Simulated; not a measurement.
Two isomers of C2H5BClF: A = `CCB(F)Cl`, B = `CB(Cl)CF`.

Calculated with an electronic-structure code (gas phase, PBE0-D4/def2-TZVP geometries, no zero-point term in ΔE). CCSD(T)/CBS is the MP2 limit (def2-TZVPP, def2-QZVPP) plus CCSD(T) − MP2 in def2-TZVPP, frozen cores. DFT in def2-TZVPP. B3LYP here is the variant with VWN-RPA as its local correlation; programs differ in this. Each species was taken in one conformer, which may not be the lowest.

Question: Which is lower in electronic energy at CCSD(T)/CBS, and by how much? (An estimate is asked.)

Answer: the program gave: A, by 44.5 kcal/mol.

Question: Give E(B) − E(A) in kcal/mol with r2SCAN-D4, HF/def2-TZVPP, B3LYP-D4, CCSD(T)/def2-SVP, MP2/def2-TZVPP, BLYP-D4, ωB97M-V. (An estimate is asked.)

Answer: The calculation gave: r2SCAN-D4 43.5, HF/def2-TZVPP 44.6, B3LYP-D4 42.7, CCSD(T)/def2-SVP 47.7, MP2/def2-TZVPP 46.3, BLYP-D4 41.7, ωB97M-V 43.5. None reverses the order clearly.

Question: Does the order hold for the free energy at 298.15 K (harmonic terms from PBE0-D4)? (Best estimate.)

Answer: The calculation gave: Yes: G(B) − G(A) = +42.5 kcal/mol, for one conformer each. Modes under 60 cm⁻¹, often nearly free rotors, make the harmonic entropy too high.

Largest T1 diagnostic: 0.011.

From PBE to PBE0 (25 % exact exchange), in def2-TZVPP and without D4, E(B) − E(A) moves by +1.1 kcal/mol. At CCSD(T), def2-SVP lies +3.2 kcal/mol from the extrapolated value and def2-TZVPP +0.3 kcal/mol.

Wall-clock times of runs on species here (10 atoms): BLYP-D4/def2-TZVPP single point (2 runs), 1.4 s each; r2SCAN-D4/def2-TZVPP single point (2 runs), 2.8 to 3.2 s each; MP2/def2-QZVPP single point (2 runs), 13 to 15 s each; PBE0-D4/def2-TZVP vibrational analysis (2 runs), 88 s to 1.8 min each. They ran on 4 threads of Arm Neoverse V2 or Intel Xeon Platinum 8488C. The hosts were shared with other jobs. The program was a development build.
